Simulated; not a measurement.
Input: A basis named .json is the Basis Set Exchange file of that set.

Input:
```yaml
crystal:
  periodic: [false, false, false]
  atoms:
    - {symbol: Zn, position_ang: [-0.00000000, -0.00000000, -0.41611361]}
    - {symbol: F, position_ang: [0.00000000, 0.00000000, 1.38704536]}
basis:
  gaussian:
    orbitals: def2-QZVPP.json
hamiltonian:
  xc: pbe
magnetization: {spin_polarized: true, initial_magnetization: 1}
correlation: {method: rpa, electrons: outside_noble_gas}
```

Q: Predict the final energy.

A: -1878.36296 Eh (RPA@PBE/def2-QZVPP). The basis has 157 functions.
